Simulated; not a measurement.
Consider the formal exchange of groups at a Ge–C bond: `O[SiH](O)[CH2][GeH3]` + `F[SiH](F)Cl` → `F[Si](F)(Cl)[GeH3]` + `C[SiH](O)O`.

Computed with an electronic-structure code on PBE0-D4/def2-TZVP structures; ΔE is electronic, products minus reactants. CCSD(T)/CBS is the MP2 limit (def2-TZVPP, def2-QZVPP) plus CCSD(T) − MP2 in def2-TZVPP, frozen cores. For Ge outer-core shells are correlated without core-valence functions, which leaves a few kJ/mol of doubt a bond. Scalar relativity is left out up to krypton. Each species was taken in one conformer, which may not be the lowest.

`O[SiH](O)[CH2][GeH3]`:

```xyz
13

O     1.133    1.534   -0.229
Si    1.031    0.125    0.619
O     2.482   -0.643    0.723
C    -0.268   -0.858   -0.258
Ge   -1.973    0.095   -0.450
H     1.719    2.212    0.110
H     0.678    0.381    2.036
H     2.879   -0.960   -0.089
H     0.073   -1.132   -1.261
H    -0.449   -1.787    0.291
H    -2.340    0.793    0.872
H    -1.873    1.145   -1.565
H    -3.092   -0.904   -0.799
```

`F[SiH](F)Cl`:

Cartesian coordinates in Å:
```
F 0.946 1.254 0.253
Si 0.088 -0.044 -0.005
F 0.062 -0.297 -1.561
Cl -1.797 0.275 0.641
H 0.701 -1.188 0.674
```

`F[Si](F)(Cl)[GeH3]`:

```xyz
8

F    -1.801   -0.678   -1.208
Si   -0.535   -0.953   -0.295
F    -1.055   -1.768    0.960
Cl    0.725   -2.162   -1.337
Ge    0.499    1.071    0.367
H    -0.502    1.925    1.155
H     1.712    0.741    1.245
H     0.956    1.824   -0.888
```

`C[SiH](O)O`:

Z-matrix (Å, degrees):
```
C
Si 1 1.852
H 1 1.093 2 111.0
H 1 1.093 2 110.6 3 119.4
H 1 1.092 2 110.8 3 -120.4
O 2 1.647 1 105.2 3 -58.4
O 2 1.646 1 112.8 3 64.2
H 2 1.484 1 113.0 3 -179.4
H 6 0.958 2 117.2 1 -175.7
H 7 0.958 2 117.6 1 -54.3
```

```csv
species,CCSD(T)/CBS(def2) energy (Eh)
`O[SiH](O)[CH2][GeH3]`,-2558.52011
`F[SiH](F)Cl`,-949.23245
`F[Si](F)(Cl)[GeH3]`,-3026.54774
`C[SiH](O)O`,-481.21022
```

(1) Work out ΔE.

Largest T1 diagnostic among the species: 0.012.

Results:

(1) ΔE = (-3026.54774) + (-481.21022) − (-2558.52011) − (-949.23245) = -0.00540 Eh = -14.2 kJ/mol.

From PBE to PBE0 (25 % exact exchange), in def2-TZVPP and without D4, ΔE moves by +5.6 kJ/mol.

Wall times of runs on species here (5 to 13 atoms): PBE0-D4/def2-TZVPP single point (4 runs), 1.9 to 3.8 s each on 2 to 4 threads, plus one NVIDIA H100 GPU for one of the runs; MP2/def2-QZVPP single point (4 runs), 4.5 to 23 s each on 2 to 4 threads, plus one NVIDIA H100 GPU for one of the runs; CCSD(T)/def2-TZVPP single point (4 runs), 4.4 s to 3.9 min each on 2 to 4 threads, plus one NVIDIA H100 GPU for one of the runs; PBE0-D4/def2-TZVP vibrational analysis (3 runs), 52 s to 2.3 min each on 2 to 4 threads. They ran on AMD EPYC 7R13 or Arm Neoverse V1 (where recorded). Some hosts and some GPUs were shared with other jobs. The program was a development build.
